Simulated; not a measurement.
All-electron atom: Cn0.9+ in [Rn] 5f14 6d9.1 7s2 (fractional occupations, a model configuration).

Method: Dirac Kohn-Sham, PBEsol, spin-unpolarised, spherical densities, finite nucleus; open shells are shared between the two j in proportion to 2j + 1; Fermi nuclear charge, rms radius 6.07 fm (estimated from 0.836 A^(1/3) + 0.57 fm); computed with a radial shooting solver on a logarithmic mesh with Libxc functionals.

Energy parts (hartree):
| part | energy |
|---|---|
| total | -47344.8795 |
| kinetic | 67547.9669 |
| electron-nucleus | -131064.8246 |
| Hartree | 16864.0950 |
| exchange-correlation | -692.1170 |

Orbitals (lengths in bohr, moments of r in powers of bohr; <r^-3> diverges for s and p1/2; r(max) is where P^2 peaks):
orbital  occ.  eigenvalue (hartree)       <r>   <1/r>  <r^-3>    r(max)  small-component weight
1s1/2       2             -7029.658  0.009829   185.8       -  0.005283                2.06e-01
2s1/2       2             -1428.131   0.04029   49.79       -   0.03465                5.08e-02
2p1/2       2             -1392.955   0.03122   50.56       -   0.02256                5.15e-02
2p3/2       4             -994.7832   0.04461   28.75   74090   0.03458                3.88e-02
3s1/2       2             -382.5115    0.1068   17.43       -   0.09981                1.78e-02
3p1/2       2             -364.8952   0.09864   17.52       -   0.09066                1.80e-02
3p3/2       4             -268.6933    0.1225   11.71   20140    0.1139                1.42e-02
3d3/2       4             -240.6296    0.1044   11.62    3650   0.08610                1.41e-02
3d5/2       6             -224.1810    0.1109   10.75    2428   0.09179                1.33e-02
4s1/2       2             -109.2060    0.2293   7.408       -    0.2212                6.95e-03
4p1/2       2             -100.5129    0.2246   7.347       -    0.2152                6.89e-03
4p3/2       4             -73.12721    0.2682   5.374    5901    0.2578                5.43e-03
4d3/2       4             -59.49460    0.2595   5.207    1047    0.2438                5.20e-03
4d5/2       6             -55.06966    0.2711   4.899   670.6    0.2548                4.90e-03
4f5/2       6             -37.17312    0.2504   4.686   182.5    0.2082                4.55e-03
4f7/2       8             -35.87210    0.2558   4.571   165.2    0.2128                4.43e-03
5s1/2       2             -28.39436    0.4538   3.421       -    0.4406                2.63e-03
5p1/2       2             -24.49607    0.4609   3.323       -    0.4443                2.53e-03
5p3/2       4             -16.65644    0.5467   2.557    1681    0.5245                1.94e-03
5d3/2       4             -10.95302    0.5783   2.354   269.2    0.5421                1.69e-03
5d5/2       6              -9.84347    0.6041   2.226   168.6    0.5648                1.58e-03
6s1/2       2              -5.31548    0.9302   1.515       -    0.8748                7.78e-04
6p1/2       2              -3.91377    0.9927   1.404       -    0.9180                6.83e-04
5f5/2       6              -3.13181    0.7029   1.851   33.76    0.6083                1.14e-03
5f7/2       8              -2.89947    0.7200   1.803   29.98    0.6208                1.10e-03
6p3/2       4              -2.29422     1.228   1.072   322.7     1.113                4.53e-04
6d3/2    3.64              -0.71974     1.615  0.8046   31.80     1.338                2.59e-04
7s1/2       2              -0.64539     2.324  0.5530       -     2.028                1.22e-04
6d5/2    5.46              -0.59499     1.742  0.7422   18.27     1.422                2.21e-04

The highest occupied level is 6d5/2 at -16.190 eV. The density falls to 0.001 e/bohr^3 at r = 4.06 bohr. The electron density at the nucleus is 3.493e+07 e/bohr^3.

Run time: the calculation behind this took 0.23 s of wall time on one thread (processor not recorded).
